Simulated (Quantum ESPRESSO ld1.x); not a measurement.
All-electron atom: the mendelevium ion Md63+ in [Kr] 4d2. Method: Dirac Kohn-Sham, relativistic LDA (MacDonald-Vosko exchange, VWN5 correlation), spin-unpolarised, spherical densities, point nucleus; open shells fill j = l - 1/2 first; computed with ld1.x of Quantum ESPRESSO 7.5.

Normalised radial functions P(r) = r R(r) (large component), r in bohr:

| r | 3d3/2 | 3d5/2 | 4d5/2 |
|---|---|---|---|
| 0.0005603 | 0.0002 | 0.0000 | 0.0000 |
| 0.0007065 | 0.0002 | 0.0000 | 0.0000 |
| 0.0008982 | 0.0004 | 0.0001 | 0.0000 |
| 0.001142 | 0.0007 | 0.0001 | 0.0001 |
| 0.00144 | 0.0011 | 0.0003 | 0.0002 |
| 0.001831 | 0.0018 | 0.0005 | 0.0003 |
| 0.002327 | 0.0030 | 0.0010 | 0.0007 |
| 0.002935 | 0.0049 | 0.0019 | 0.0013 |
| 0.003731 | 0.0085 | 0.0037 | 0.0026 |
| 0.004743 | 0.0146 | 0.0072 | 0.0050 |
| 0.005981 | 0.0249 | 0.0137 | 0.0094 |
| 0.007604 | 0.0432 | 0.0261 | 0.0180 |
| 0.009666 | 0.0750 | 0.0490 | 0.0338 |
| 0.01219 | 0.1270 | 0.0889 | 0.0611 |
| 0.0155 | 0.2164 | 0.1608 | 0.1103 |
| 0.0197 | 0.3617 | 0.2832 | 0.1932 |
| 0.02484 | 0.5790 | 0.4736 | 0.3208 |
| 0.03158 | 0.9081 | 0.7729 | 0.5170 |
| 0.04015 | 1.3564 | 1.1959 | 0.7832 |
| 0.05063 | 1.8831 | 1.7124 | 1.0826 |
| 0.06437 | 2.4442 | 2.2898 | 1.3552 |
| 0.08118 | 2.8596 | 2.7538 | 1.4394 |
| 0.1032 | 2.9752 | 2.9471 | 1.1536 |
| 0.1312 | 2.6508 | 2.7027 | 0.3730 |
| 0.1654 | 1.9733 | 2.0724 | -0.7318 |
| 0.2103 | 1.1468 | 1.2454 | -1.7928 |
| 0.2674 | 0.4922 | 0.5551 | -2.2098 |
| 0.3372 | 0.1511 | 0.1777 | -1.8141 |
| 0.4286 | 0.0277 | 0.0343 | -0.9853 |
| 0.5449 | 0.0027 | 0.0036 | -0.3334 |
| 0.6872 | 0.0001 | 0.0002 | -0.0678 |
| 0.8736 | 0.0000 | 0.0000 | -0.0065 |

3d3/2: eigenvalue -8481.3 eV, 0 radial nodes, <r> = 0.117 bohr, 90 % of the charge inside 0.182 bohr. 3d5/2: eigenvalue -8194.2 eV, 0 radial nodes, <r> = 0.123 bohr, 90 % of the charge inside 0.189 bohr. 4d5/2 (empty): eigenvalue -4143.6 eV, 1 radial node at r = 0.143 bohr, <r> = 0.270 bohr, 90 % of the charge inside 0.393 bohr.

Cost: the calculation behind this took 0.71 s of wall time on one thread of Intel Xeon at 2.6 GHz. The host was shared with other jobs, which can slow a run.
